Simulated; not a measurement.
C2Cl3, doublet, geometry from GFN2-xTB. Base run: B3LYP/3-21G.

Input for the program:
Input:
```yaml
crystal:
  periodic: [false, false, false]
  atoms:
    - {symbol: C, position_ang: [-0.01280289, 0.20464514, 1.02473773]}
    - {symbol: C, position_ang: [0.00168582, 0.32335442, -0.26381268]}
    - {symbol: Cl, position_ang: [-0.02139799, -0.94010326, 2.18439863]}
    - {symbol: Cl, position_ang: [0.02057196, -1.07353155, -1.37258546]}
    - {symbol: Cl, position_ang: [0.00474969, 1.82728202, -1.08037495]}
basis:
  gaussian:
    orbitals: 3-21G.json
hamiltonian:
  xc: b3lyp
magnetization: {spin_polarized: true, initial_magnetization: 1}
```
The basis file holds 3-21G in the JSON format of the Basis Set Exchange.

The bond that is stretched is that between atoms 5 and 2. A test that says stable can miss a lower solution.

The base run was repeated with changes; each row names its change, and settings that it needs were set with it.

```
change                                                           ΔE vs base (eV)  <S^2>       stability test says
---------------------------------------------------------------  ---------------  -----  ------------------------
base                                                                        0.00  0.760                   minimum
spin_polarized = on; lower_state_search = off                               0.00  0.760  undecided (no full test)
spin_polarized = on; lower_state_search = standard                          0.00  0.760                   minimum
bond × 1.25                                                                 0.47  0.762                   minimum
spin_polarized = on; lower_state_search = off; bond × 1.25                  0.47  0.762  undecided (no full test)
spin_polarized = on; lower_state_search = standard; bond × 1.25             0.47  0.762                   minimum
bond × 1.5                                                                  1.63  0.849                   minimum
spin_polarized = on; lower_state_search = off; bond × 1.5                   1.63  0.849  undecided (no full test)
spin_polarized = on; lower_state_search = standard; bond × 1.5              1.63  0.849                   minimum
bond × 1.8                                                                  2.34  1.074                   minimum
spin_polarized = on; lower_state_search = off; bond × 1.8                   2.34  1.074  undecided (no full test)
spin_polarized = on; lower_state_search = standard; bond × 1.8              2.34  1.074                   minimum
bond × 2.2                                                                  2.62  1.181                   minimum
spin_polarized = on; lower_state_search = off; bond × 2.2                   2.62  1.181  undecided (no full test)
spin_polarized = on; lower_state_search = standard; bond × 2.2              2.62  1.181                   minimum
bond × 3.0                                                                  2.70  1.235                   minimum
spin_polarized = on; lower_state_search = off; bond × 3.0                   2.70  1.235  undecided (no full test)
spin_polarized = on; lower_state_search = standard; bond × 3.0              2.70  1.235                   minimum
```

On stretching, the SCF can end on different states; <S^2> shows the spin contamination of each.
